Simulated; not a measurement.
An input meant for the cluster Li₅H₈ (charge 0, doublet; atoms displaced at random, 0.08 Å in each coordinate).

```yaml
crystal:
  periodic: [false, false, false]
  atoms:
    - {symbol: Li, position_ang: [1.522609, 1.736237, -0.384634]}
    - {symbol: Li, position_ang: [0.578272, -0.581294, 1.138617]}
    - {symbol: Li, position_ang: [0.692828, -0.531333, -1.235405]}
    - {symbol: Li, position_ang: [-1.486104, -1.890913, 0.454117]}
    - {symbol: Li, position_ang: [-1.383195, 1.053836, -0.069624]}
    - {symbol: H, position_ang: [1.836628, 0.195432, 0.284063]}
    - {symbol: H, position_ang: [-3.271716, -3.078906, 0.785786]}
    - {symbol: H, position_ang: [-1.261177, -0.100902, 1.145004]}
    - {symbol: H, position_ang: [2.447000, 3.638465, -0.755917]}
    - {symbol: H, position_ang: [0.168887, -1.808723, -0.208718]}
    - {symbol: H, position_ang: [-2.781208, -3.477966, 0.338635]}
    - {symbol: H, position_ang: [-0.058183, 1.247313, -1.089801]}
    - {symbol: H, position_ang: [2.777897, 3.325661, -0.260642]}
basis:
  gaussian: {orbitals: def2-mTZVPP}
magnetization: {spin_polarized: true, initial_magnetization: 1}
hamiltonian: {xc: {name: HF}}
correlation: {method: mp2, frozen_orbitals: {Li: 0}}
```

```sh
$ dft run in.yaml --threads 4 --pin off --events-out ev --progress --plain --max-ram 3916MiB
```

(1) Predict how the program answers.

Answers

(1) The program refused the input. Frozen orbitals are typed for one element alone, and the program wants a count for each (the count typed has to fit that element's core, too).
```
Functional definition: HF
Error: "frozen_orbitals" has no count for H
```

Timing: the run behind this (13 atoms in its input) lasted 0.05 s of wall time on 4 threads of Arm Neoverse V1. The host was shared with other jobs. The program was a development build.
